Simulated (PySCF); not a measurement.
This PySCF input asks for the NMR shieldings of `N1[C@H](CC)C[AsH]B1`, C$_{4}$H$_{11}$AsBN; the geometry comes from GFN2-xTB.

```python
import basis_set_exchange as bse
import numpy as np
from pyscf import gto, dft
from pyscf.prop import nmr

atoms = """
C    -2.346226   -0.079933    0.511423
C    -1.252001    0.457148   -0.405635
C     0.161428    0.270303    0.157377
C     1.195191    1.072323   -0.631686
As    2.973810    0.178637   -0.475929
B     1.870841   -1.487401   -0.103388
N     0.565662   -1.127376    0.130777
H    -2.299023    0.403202    1.485686
H    -2.254386   -1.154755    0.658671
H    -3.325879    0.115319    0.080747
H    -1.309080   -0.037141   -1.379277
H    -1.416783    1.525340   -0.563017
H     0.166024    0.611632    1.206756
H     1.213754    2.113755   -0.305400
H     0.925374    1.065205   -1.693589
H     3.109773    0.465362    1.013111
H     2.188355   -2.614966   -0.066436
H    -0.175590   -1.770336    0.368152
"""
names = dict.fromkeys(["C", "As", "B", "N", "H"], "pcSseg-1")
basis = {el: gto.basis.parse(bse.get_basis(n, elements=[el], fmt="nwchem")) for el, n in names.items()}
mol = gto.M(atom=atoms, basis=basis, charge=0, verbose=0)
mf = dft.RKS(mol, xc="PBE0")
mf.grids.level = 2
mf.grids.alignment = dft.numint.BLKSIZE   # the property module wants whole blocks of grid points
mf.conv_tol = 1e-9
mf.kernel()

calc = nmr.RKS(mf)   # GIAO
C = mf.mo_coeff
Co = C[:, mf.mo_occ > 0]
resp = mf.gen_response(singlet=True, hermi=2)
def vind(x):   # induced exchange potential for any number of trial vectors
    d = np.einsum("pi,xij,qj->xpq", C, 2 * x.reshape(-1, C.shape[1], Co.shape[1]), Co, optimize=True)
    return np.einsum("xpq,pi,qj->xij", resp(d - d.transpose(0, 2, 1)), C, Co, optimize=True).ravel()
mo1, _ = nmr.rhf.solve_mo1(calc, with_cphf=vind)
sigma = calc.kernel(mo1)
for i, s in enumerate(sigma):   # ppm
    print("%2d %-2s %9.2f" % (i, mol.atom_pure_symbol(i), np.trace(s) / 3))
```

Q: What are the results?

A: 
```
 0 C     170.78
 1 C     150.34
 2 C     116.21
 3 C     155.49
 4 As   1675.93
 5 B      53.98
 6 N      98.09
 7 H      30.61
 8 H      30.61
 9 H      30.29
10 H      30.45
11 H      29.99
12 H      28.20
13 H      29.69
14 H      30.66
15 H      28.93
16 H      25.93
17 H      25.88
```

These numbers come from an equivalent density-fitted implementation of the same equations, which agrees with the script to about 0.01 ppm for H and up to a few tenths of a ppm for heavy atoms, so last digits may differ.

Relativistic effects, spin–orbit coupling among them, are left out; they matter for As and for the light atoms bonded to it.

Size and cost of the density-fitted run: 198 basis functions, 28 s wall time on 1 thread of an Arm Neoverse V2, shared host; peak memory 0.82 GiB.
